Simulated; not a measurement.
Born–Oppenheimer molecular dynamics of ClH5N2Si (9 atoms, charge 0, multiplicity 1). It starts from a relaxed structure.

Computed with an electronic-structure code, RKS revPBE-D4/6-31G*.

```
ensemble                      : NVE (velocity Verlet)
time step                     : 0.5 fs
steps asked                   : 166
starting velocities drawn for : 200 K
seed                          : 552987
```

Frames 2.5 fs apart, positions in Å, forces in eV/Å.

Velocities at 10 fs (Å/ps):

```
Si -0.19 -1.10 0.22
Cl 0.76 0.60 0.12
N 1.16 -0.17 1.51
H -10.65 4.83 -3.23
H 3.76 5.15 4.46
H -9.71 7.71 -4.93
N -2.73 0.87 -2.16
H 8.17 -11.66 3.08
H 8.82 -6.47 -0.58
```

```xyz
9
Properties=species:S:1:pos:R:3:forces:R:3 time_fs=10 energy_less_start_eV=0.128 T=59
Si 0.024 -0.081 -0.057 0.44 1.75 -0.11
Cl -0.047 -0.120 2.050 0.00 0.00 0.00
N 1.633 -0.009 -0.777 -0.89 0.20 0.14
H 2.211 -0.838 -0.681 0.17 -0.24 0.08
H 2.211 0.838 -0.791 -0.31 -0.11 0.08
H -0.763 1.214 -0.450 0.73 -0.65 0.25
N -0.710 -1.522 -0.538 -0.08 -0.92 -0.50
H -1.377 -2.071 -0.005 0.01 0.10 0.09
H -0.689 -1.762 -1.527 -0.09 -0.12 -0.03
9
Properties=species:S:1:pos:R:3:forces:R:3 time_fs=12.5 energy_less_start_eV=0.133 T=54
Si 0.024 -0.082 -0.056 0.34 1.65 -0.19
Cl -0.045 -0.119 2.050 -0.01 -0.01 0.00
N 1.634 -0.008 -0.773 -1.10 0.60 0.12
H 2.195 -0.839 -0.686 0.44 -0.49 0.10
H 2.209 0.844 -0.777 -0.33 -0.27 0.08
H -0.765 1.212 -0.454 0.74 -0.66 0.27
N -0.717 -1.522 -0.545 -0.09 -0.88 -0.40
H -1.355 -2.096 0.004 0.11 0.17 -0.02
H -0.670 -1.782 -1.529 -0.11 -0.11 0.04
9
Properties=species:S:1:pos:R:3:forces:R:3 time_fs=15 energy_less_start_eV=0.077 T=115
Si 0.025 -0.079 -0.056 0.49 0.73 -0.10
Cl -0.043 -0.117 2.051 -0.02 -0.03 0.00
N 1.630 -0.006 -0.769 -0.78 -0.89 0.17
H 2.200 -0.863 -0.686 -0.17 0.51 0.01
H 2.191 0.838 -0.759 0.13 0.24 0.06
H -0.724 1.174 -0.443 0.33 -0.05 0.10
N -0.725 -1.525 -0.553 0.14 -0.44 -0.32
H -1.327 -2.113 0.013 -0.02 0.03 0.06
H -0.657 -1.808 -1.528 -0.10 -0.10 0.03
9
Properties=species:S:1:pos:R:3:forces:R:3 time_fs=17.5 energy_less_start_eV=0.082 T=110
Si 0.027 -0.075 -0.056 0.77 -0.67 0.11
Cl -0.042 -0.116 2.051 -0.04 -0.04 0.01
N 1.623 -0.006 -0.763 -0.46 -0.85 0.09
H 2.199 -0.862 -0.686 -0.20 0.57 0.00
H 2.178 0.842 -0.737 0.14 0.17 0.04
H -0.664 1.135 -0.427 -0.34 0.97 -0.20
N -0.731 -1.530 -0.562 0.28 -0.01 -0.11
H -1.300 -2.127 0.025 -0.07 -0.05 0.09
H -0.650 -1.840 -1.527 -0.07 -0.09 -0.03
9
Properties=species:S:1:pos:R:3:forces:R:3 time_fs=20 energy_less_start_eV=0.081 T=111
Si 0.030 -0.072 -0.056 0.48 -1.16 0.10
Cl -0.040 -0.115 2.051 -0.06 -0.06 0.00
N 1.613 -0.010 -0.758 -0.34 0.69 -0.07
H 2.190 -0.832 -0.684 0.43 -0.44 0.08
H 2.171 0.855 -0.713 -0.24 -0.34 -0.02
H -0.623 1.150 -0.421 -0.50 1.10 -0.25
N -0.737 -1.536 -0.572 0.20 0.14 0.19
H -1.276 -2.143 0.042 0.06 0.09 -0.07
H -0.647 -1.877 -1.526 -0.04 -0.02 0.02
9
Properties=species:S:1:pos:R:3:forces:R:3 time_fs=22.5 energy_less_start_eV=0.047 T=148
Si 0.034 -0.072 -0.056 -0.43 -0.42 -0.18
Cl -0.038 -0.113 2.051 -0.08 -0.09 -0.01
N 1.603 -0.012 -0.752 0.16 0.39 -0.18
H 2.203 -0.823 -0.678 0.24 -0.34 0.07
H 2.152 0.851 -0.691 -0.13 -0.10 -0.05
H -0.607 1.224 -0.429 -0.04 0.02 0.04
N -0.742 -1.541 -0.581 0.21 0.30 0.32
H -1.250 -2.155 0.055 0.06 0.13 -0.10
H -0.647 -1.915 -1.524 0.01 0.10 0.08
9
Properties=species:S:1:pos:R:3:forces:R:3 time_fs=25 energy_less_start_eV=0.106 T=84
Si 0.038 -0.072 -0.056 -1.13 0.18 -0.34
Cl -0.037 -0.112 2.052 -0.10 -0.11 -0.03
N 1.593 -0.012 -0.748 0.93 -0.89 -0.27
H 2.227 -0.830 -0.668 -0.47 0.48 -0.01
H 2.127 0.843 -0.670 0.20 0.45 -0.04
H -0.595 1.301 -0.434 0.28 -0.84 0.25
N -0.746 -1.545 -0.589 0.32 0.58 0.38
H -1.220 -2.159 0.064 -0.08 0.00 0.06
H -0.646 -1.948 -1.518 0.07 0.16 0.01
9
Properties=species:S:1:pos:R:3:forces:R:3 time_fs=27.5 energy_less_start_eV=0.136 T=51
Si 0.039 -0.072 -0.057 -1.35 0.25 -0.32
Cl -0.035 -0.111 2.052 -0.12 -0.13 -0.04
N 1.587 -0.015 -0.745 1.17 -0.16 -0.34
H 2.227 -0.814 -0.658 -0.24 0.15 0.01
H 2.111 0.857 -0.653 0.01 0.08 -0.10
H -0.568 1.331 -0.426 0.26 -1.03 0.26
N -0.748 -1.546 -0.595 0.26 0.67 0.56
H -1.195 -2.164 0.075 -0.10 0.00 0.05
H -0.641 -1.971 -1.512 0.11 0.17 -0.08
9
Properties=species:S:1:pos:R:3:forces:R:3 time_fs=30 energy_less_start_eV=0.119 T=68
Si 0.037 -0.072 -0.059 -1.06 -0.22 -0.16
Cl -0.034 -0.111 2.052 -0.13 -0.15 -0.04
N 1.585 -0.019 -0.743 0.72 1.11 -0.38
H 2.216 -0.793 -0.648 0.48 -0.66 0.09
H 2.095 0.874 -0.642 -0.17 -0.38 -0.16
H -0.527 1.303 -0.403 -0.05 -0.53 0.09
N -0.750 -1.544 -0.599 0.11 0.52 0.70
H -1.175 -2.167 0.089 -0.02 0.11 -0.13
H -0.630 -1.983 -1.509 0.11 0.20 -0.01
9
Properties=species:S:1:pos:R:3:forces:R:3 time_fs=32.5 energy_less_start_eV=0.119 T=69
Si 0.033 -0.072 -0.060 -0.36 -1.22 0.14
Cl -0.033 -0.110 2.052 -0.14 -0.17 -0.03
N 1.587 -0.018 -0.742 0.69 0.13 -0.32
H 2.228 -0.803 -0.633 0.09 -0.06 0.03
H 2.072 0.874 -0.639 0.19 0.01 -0.12
H -0.490 1.246 -0.375 -0.57 0.60 -0.22
N -0.751 -1.540 -0.600 0.07 0.48 0.57
H -1.157 -2.165 0.095 -0.06 0.03 -0.12
H -0.612 -1.984 -1.507 0.09 0.20 0.07
9
Properties=species:S:1:pos:R:3:forces:R:3 time_fs=35 energy_less_start_eV=0.144 T=42
Si 0.028 -0.075 -0.062 0.20 -1.51 0.31
Cl -0.032 -0.110 2.052 -0.14 -0.18 -0.02
N 1.592 -0.018 -0.743 0.69 -0.85 -0.20
H 2.244 -0.816 -0.616 -0.40 0.62 -0.07
H 2.059 0.874 -0.644 0.44 0.32 -0.07
H -0.485 1.223 -0.359 -0.78 1.11 -0.37
N -0.751 -1.534 -0.598 0.05 0.51 0.40
H -1.143 -2.162 0.095 -0.15 -0.14 0.01
H -0.589 -1.973 -1.501 0.08 0.11 0.00
9
Properties=species:S:1:pos:R:3:forces:R:3 time_fs=37.5 energy_less_start_eV=0.075 T=117
Si 0.024 -0.081 -0.063 0.24 -0.21 0.19
Cl -0.032 -0.110 2.052 -0.13 -0.18 -0.03
N 1.600 -0.020 -0.745 0.20 0.31 -0.14
H 2.243 -0.799 -0.602 0.09 0.03 0.03
H 2.070 0.889 -0.654 0.10 -0.26 -0.11
H -0.524 1.257 -0.364 -0.34 0.17 -0.18
N -0.752 -1.526 -0.595 -0.10 0.19 0.36
H -1.137 -2.166 0.095 -0.11 -0.08 -0.07
H -0.561 -1.955 -1.495 0.05 0.02 -0.05
```

Of the whole run (83 fs, mean temperature of the second half 82 K): The conserved energy stayed within 0.097 meV per atom of its start (net change 0.025 meV per atom), so the integration is sound. A run of 0.083 ps of so small a system gives no equilibrium averages.

Run time: 7.3 min on 2 threads of Intel(R) Xeon(R) Platinum 8259CL CPU @ 2.50GHz (Skylake/Cascade Lake), on a shared host, peak memory 0.13 GiB.
